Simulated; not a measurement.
Program: an electronic-structure code.

Input file:

```yaml
crystal:
  periodic: [false, false, false]
  atoms:
    - { symbol: B, position_ang: [-0.111165, -0.629812, -0.061036] }
    - { symbol: O, position_ang: [-0.451473, 0.180822, 0.958456] }
    - { symbol: H, position_ang: [-1.152119, -0.153572, 1.498927] }
    - { symbol: F, position_ang: [0.86532, -0.219158, -0.854653] }
    - { symbol: H, position_ang: [-0.644361, -1.67824, -0.272524] }
    - { symbol: Cl, position_ang: [0.552809, 3.256779, 2.120892] }
    - { symbol: H, position_ang: [0.29379, 2.127882, 1.569438] }
basis:
  gaussian: { orbitals: cc-pVDZ }
hamiltonian:
  xc: hf
neb:
  order_check: false
  images: 7
  f_tol: 0.03
  max_iterations: 8
  initial_path: linear
  final_atoms:
    - { symbol: B, position_ang: [-0.08256793, 0.40665363, -0.06627203] }
    - { symbol: O, position_ang: [-0.28612732, -0.03663359, 1.6622466] }
    - { symbol: H, position_ang: [-0.71753837, 0.65274682, 2.1554675] }
    - { symbol: F, position_ang: [1.24563255, 0.1664893, -0.17315037] }
    - { symbol: H, position_ang: [-0.84580581, -0.32678378, -0.60831488] }
    - { symbol: Cl, position_ang: [-0.53791849, 2.181588, -0.05451792] }
    - { symbol: H, position_ang: [0.57712637, -0.15935938, 2.04404111] }
  spring: -5.0
```

Command:

```bash
$ dft run input.yaml --threads 1 --pin off --max-ram 2048MiB --backend cpu --events-out ev --progress --plain --runs-dir out
```

Q: What happens when this is run?

A: The program refused the input.

```
Error: invalid value for `neb.spring`: must be finite and > 0; got -5 eV/Å²
```

The run behind this (7 atoms in its input) lasted 0.03 s of wall time on one thread of Arm Neoverse V1. The host was shared with other jobs. The program was a development build.
